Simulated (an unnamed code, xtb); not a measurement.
**Isomers of C7H7N2+ in order of energy**

5 gas-phase structures of C7H7N2+, from a drawn sample of its isomers (lower ones may exist). Each was relaxed with GFN2-xTB:

A. `Cc1cccc(C#N)[nH+]1`, a singlet
B. `Cc1cc(C#N)cc[nH+]1`, a singlet
C. `C[n+]1ccc(C#N)cc1`, a singlet
D. `C1=Nc2cccc[n+]2C1`, a singlet
E. `C[n+]1cccc(C#N)c1`, a singlet

Question: Estimate their order in r2SCAN-D4/def2-SVP energy at these geometries, lowest first.

Answer: Calculated order at r2SCAN-D4/def2-SVP: D (0.0), B (39.3), A (47.4), C (78.0), E (82.2) kJ/mol.

Energies above the lowest of each column, in kJ/mol; the last columns are at B3LYP-D3(BJ)/def2-SVP geometries (a dash: not run or not comparable):

| structure | GFN2-xTB | HF/STO-3G | r2SCAN-D4/def2-SVP | B3LYP-D3(BJ)/def2-SVP | CCSD(T)/def2-SVP + ΔMP2/def2-TZVPP |
| --- | --- | --- | --- | --- | --- |
| D | 0.0 | 0.0 | 0.0 | 0.0 | 0.0 |
| B | 117.4 | 34.5 | 39.3 | 25.7 | 15.6 |
| A | 122.3 | 41.6 | 47.4 | 33.0 | 24.3 |
| C | 122.0 | 57.2 | 78.0 | 59.2 | – |
| E | 125.0 | 58.7 | 82.2 | 62.1 | – |

Every level run on D puts it lowest or level with the lowest. Frequencies (GFN2-xTB) were run for A, B, D alone. ΔMP2 is the change of the MP2 energy from the smaller to the larger basis.

Over these structures GFN2-xTB departs from r2SCAN-D4/def2-SVP by 22.8 kJ/mol on average once a common shift is removed. The r2SCAN-D4/def2-SVP energy: about 2.4 s on a shared host (unnamed code).

Hardware used for the timed runs behind this: 4 threads of Arm Neoverse V1. The machines were shared, and the unnamed code was a development build.
